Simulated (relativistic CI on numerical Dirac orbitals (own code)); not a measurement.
# Line list: Electric-dipole lines, Fl42+

Computed by Dirac-Coulomb-Breit CI, KLI orbitals optimised for each configuration, model QED (radiative potential, 1s self-energy scaled to tabulated hydrogen-like ionisation energies up to Z = 110 and extrapolated), unscaled Slater integrals (own radial code, finite nucleus).

Configurations in the expansion (outside the closed core [Kr] 4d10 4f14): 5s2 5p6 5d4, 5s2 5p6 5d3 5f, 5s2 5p5 5d5, 5s2 5p6 5d3 5g, 5s2 5p6 5d3 6s, 5s2 5p5 5d4 5f, 5s 5p6 5d5, 5s2 5p6 5d2 5f 6s, 5s2 5p6 5d3 6p, 5s2 5p5 5d4 5g, 5s 5p6 5d4 5f, 5s2 5p6 5d2 5f 5g, 5s2 5p6 5d2 6s 6p, 5s2 5p6 5d3 6d, 5s2 5p6 5d3 7s, 5s2 5p6 5d2 6s2, 5s2 5p6 5d 5f 6s2, 5s2 5p6 5d 5g 6s2, 5s2 5p5 5d2 5f 6s2, 5p6 5d6, 5p5 5d7, 5p5 5d6 5f. Double excitations out of closed p, d and f shells are left out; levels of such configurations are missing from the list, as are those of other unlisted configurations, and high levels can miss mixing partners. These lack a partner that the ground configuration has and come out too high: 5s2 5p5 5d4 5g.

| λ vac (Å) | Lower | Upper | A (s⁻¹) | log gf | S velocity/length |
| --- | --- | --- | --- | --- | --- |
| 42.415 | 5s2 5p6 5d4 3F_3 [5] | 5s2 5p6 5d3 5f 3F°_4 [203] | 4.73e+12 | 1.06 | 0.86 |
| 42.467 | 5s2 5p6 5d4 5D_2 [4] | 5s2 5p6 5d3 5f 3G°_3 [199] | 2.67e+12 | 0.70 | 0.85 |
| 42.522 | 5s2 5p6 5d4 3P_0 [1] | 5s2 5p6 5d3 5f 3D°_1 [80] | 7.96e+12 | 0.81 | 0.83 |
| 42.558 | 5s2 5p6 5d4 3F_4 [3] | 5s2 5p6 5d3 5f 3I°_5 [193] | 6.80e+12 | 1.31 | 0.87 |
| 42.706 | 5s2 5p6 5d4 3H_5 [10] | 5s2 5p6 5d3 5f 3I°_6 [306] | 4.70e+12 | 1.22 | 0.88 |
| 42.740 | 5s2 5p6 5d4 3F_3 [13] | 5s2 5p6 5d3 5f 3H°_4 [316] | 3.65e+12 | 0.95 | 0.86 |
| 42.746 | 5s2 5p6 5d4 5D_2 [4] | 5s2 5p6 5d3 5f 3F°_2 [192] | 3.29e+12 | 0.65 | 0.83 |
| 42.747 | 5s2 5p6 5d4 1I_6 [11] | 5s2 5p6 5d3 5f 1K°_7 [312] | 5.62e+12 | 1.36 | 0.90 |
| 42.839 | 5s2 5p6 5d4 5D_1 [2] | 5s2 5p6 5d3 5f 3D°_2 [176] | 2.44e+12 | 0.53 | 0.83 |
| 42.850 | 5s2 5p6 5d4 3H_4 [8] | 5s2 5p6 5d3 5f 5F°_4 [294] | 3.27e+12 | 0.91 | 0.83 |
| 42.883 | 5s2 5p6 5d4 5D_3 [9] | 5s2 5p6 5d3 5f 5F°_3 [296] | 3.35e+12 | 0.81 | 0.84 |
| 43.005 | 5s2 5p6 5d4 5D_2 [4] | 5s2 5p6 5d3 5f 3D°_1 [188] | 5.28e+12 | 0.64 | 0.83 |
| 43.028 | 5s2 5p6 5d4 3F_4 [3] | 5s2 5p6 5d3 5f 1G°_4 [186] | 4.85e+12 | 1.08 | 0.81 |
| 43.117 | 5s2 5p6 5d4 3G_4 [14] | 5s2 5p6 5d3 5f 3H°_5 [310] | 4.96e+12 | 1.18 | 0.85 |
| 43.140 | 5s2 5p6 5d4 1I_6 [11] | 5s2 5p6 5d3 5f 3I°_7 [299] | 2.12e+12 | 0.95 | 0.89 |
| 43.967 | 5s2 5p6 5d4 3G_5 [23] | 5s2 5p6 5d3 5f 3H°_6 [375] | 3.62e+12 | 1.14 | 0.89 |
| 43.982 | 5s2 5p6 5d4 3H_6 [24] | 5s2 5p6 5d3 5f 3I°_7 [376] | 5.94e+12 | 1.41 | 0.91 |
| 44.139 | 5s2 5p6 5d4 1G_4 [30] | 5s2 5p6 5d3 5f 1H°_5 [388] | 5.64e+12 | 1.26 | 0.87 |
| 45.002 | 5s2 5p6 5d4 1I_6 [11] | 5s2 5p6 5d3 5f 3H°_6 [267] | 2.62e+12 | 1.01 | 0.82 |
| 48.605 | 5s2 5p6 5d4 3F_4 [32] | 5s2 5p6 5d3 5f 3G°_5 [397] | 4.26e+12 | 1.22 | 0.89 |

Terms are leading LS components. Brackets give the number of a level in order of energy, since labels repeat. The list gives strong lines, with weight on those to low levels, among the lowest 400 of 10155 levels, so that lines to higher ones, which can be the strongest, are missing. Levels whose partners in the same complex of configurations lie outside the list can be far off, and so can their lines. Rates are taken at the computed energies, electric ones in the length gauge. A velocity-to-length ratio far from 1 marks an uncertain rate.

At this charge energies of transitions that change n are usually good to better than 1 %, and those within a shell (Δn = 0) to a few per cent.

LS names give the leading component of a level, which can be under half, so a name can repeat, a term be missing and a line seem to break the LS rules.

The calculation behind this needed 19 s on one thread of Arm Neoverse V1. The host was shared with other jobs.
